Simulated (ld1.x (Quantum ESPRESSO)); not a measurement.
## PW91 RRKJ dataset for Hg, scalar-relativistic all-electron reference.

- Element: mercury
- Generator: ld1.x (Quantum ESPRESSO) 7.5
- Type: norm-conserving RRKJ (Kleinman–Bylander form)
- Functional: PW91
- Relativity: scalar-relativistic
- Frozen core: [Kr] 4d10 4f14
- Valence charge: 20
- Reference configuration: 5s2 5p6 5d10 6s1.75 6p0.25
- Partial waves: 5s (bound): rc 1.50 bohr; 5d (bound): rc 1.45 bohr; 5p (bound): rc 1.85 bohr
- Local potential: the p channel
- Core correction: Bessel-smoothed model core, default radius (core density twice the valence density)

Occupied shells without a wave of their own: 6p, 6s. They enter only through the test configuration that unscreens the potential, and ld1.x also counts them in the model core charge.

All-electron outer shells of the reference configuration (PW91, scalar-relativistic, ld1.x):

```json
{"shell": "4d", "level (eV)": "-349.46", "outermost node (bohr)": "0.20", "outermost maximum (bohr)": "0.40"}
{"shell": "5s", "level (eV)": "-118.93", "outermost node (bohr)": "0.47", "outermost maximum (bohr)": "0.82"}
{"shell": "4f", "level (eV)": "-96.63", "outermost node (bohr)": "–", "outermost maximum (bohr)": "0.37"}
{"shell": "5p", "level (eV)": "-67.23", "outermost node (bohr)": "0.50", "outermost maximum (bohr)": "0.93"}
{"shell": "5d", "level (eV)": "-10.53", "outermost node (bohr)": "0.55", "outermost maximum (bohr)": "1.17"}
{"shell": "6s", "level (eV)": "-7.35", "outermost node (bohr)": "1.08", "outermost maximum (bohr)": "2.18"}
{"shell": "6p", "level (eV)": "-1.43", "outermost node (bohr)": "1.27", "outermost maximum (bohr)": "3.26"}
```

Calculated quality:

```json
{
 "Cutoffs needed": "80 Ry and 120 Ry (the cutoffs (Ry, on a coarse ladder) from which the occupation-weighted sum of valence levels, in a spherical-Bessel basis at the reference potential, stays within 10 and 1 mRy of its value at 400 Ry)",
 "Ghost test": "no extra level below or beside the all-electron valence levels (s, d, p, f tested) (spherical-Bessel basis up to 400 Ry, 20 bohr box)",
 "Largest excitation error": "-713 meV (all-electron minus pseudo) for 5s1 5p6 5d10 6s2 6p0, out of 7 test configurations"
}
```

The potential misses its own reference levels by up to 0.3 eV. ld1.x takes every shell without a wave as core, so the model core holds the 6p, 6s electrons as well and exchange and correlation see them twice. This cancels in the reference configuration, but the file is broken for other ones, and its errors say nothing about a proper core correction.

Generation and tests took about 2.6 s on one core of a shared server CPU.
